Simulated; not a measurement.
def2 core potentials replace the inner electrons of Sn.

Cartesian coordinates (Å):
```xyz
57

Sn     2.7524    -0.1928    -0.8276
Sn     1.1762     2.6409    -0.3121
Sn    -2.0837     2.7006    -0.7389
Sn    -3.7588    -0.1095    -0.3885
Sn    -2.1716    -2.9436    -0.9213
Sn     1.0888    -3.0061    -0.4874
O      2.1049     1.1014     0.7349
O     -0.5904     2.7094     0.7905
O     -2.9049     1.4140     0.7445
O     -2.9596    -1.7330     0.6438
O     -0.6834    -3.0958     0.6055
O      2.0704    -1.5675     0.6568
Sn     1.4710    -0.2749     2.2955
Sn    -1.4528     1.4741     2.3365
Sn    -1.5124    -1.9319     2.2236
O     -0.5007    -0.2238     1.4630
O      0.4226     1.2902     3.3625
O     -2.4175    -0.2447     3.2228
O      0.3870    -1.9009     3.2497
O      1.9652     1.4254    -1.8816
O     -0.3123     2.7860    -1.8339
O     -3.0632     1.2550    -1.8795
O     -3.1027    -1.3959    -1.9634
O     -0.4003    -3.0098    -2.0168
O      1.9141    -1.7163    -1.9758
Sn     0.5091     1.6299    -3.4542
Sn    -2.4730    -0.0293    -3.5013
Sn     0.4567    -1.7784    -3.5605
O     -0.5011    -0.0849    -2.6923
O     -1.4092     1.5974    -4.4377
O     -1.4595    -1.6284    -4.5365
O      1.3562    -0.0567    -4.4972
H      4.4570    -0.2149    -0.9670
H      2.0462     4.1021    -0.1345
H     -2.9110     4.1930    -0.8319
H     -5.4615    -0.0872    -0.2490
H     -3.0437    -4.4008    -1.1115
H      1.9139    -4.5014    -0.4056
H     -2.1603     2.6930     3.3163
H     -2.2471    -3.1875     3.1355
H      0.9200     1.9561     3.8804
H     -2.8857    -0.2636     4.0797
H      0.7629    -2.6404     3.7646
H      1.2384     2.8820    -4.3742
H     -3.8945     0.0222    -4.4617
H      1.1513    -2.9912    -4.5569
H     -1.7570     2.2416    -5.0838
H     -1.8213    -2.2115    -5.2310
H      2.0759    -0.0471    -5.1571
C      3.2790    -0.1834     3.5276
C      3.5723     1.2360     3.8642
C      3.2928     1.8195     5.0502
H      4.0622    -0.6702     2.9147
H      3.0540    -0.8084     4.4140
H      4.0453     1.8381     3.0679
H      2.8385     1.2531     5.8812
H      3.5548     2.8710     5.2447
```
Charge +2, spin multiplicity 1.

What HOMO, HOMO–LUMO gap, vertical electron affinity (Delta-SCF), total energy and LUMO does PBE0-D3(BJ)/def2-SVP // PBE-D3(BJ)/def2-SVP give?


The HOMO is -11.71 eV. The HOMO–LUMO gap is 4.26 eV. The vertical electron affinity (Delta-SCF) is 6.44 eV and the total energy is -114319.03 eV. The LUMO is -7.45 eV.
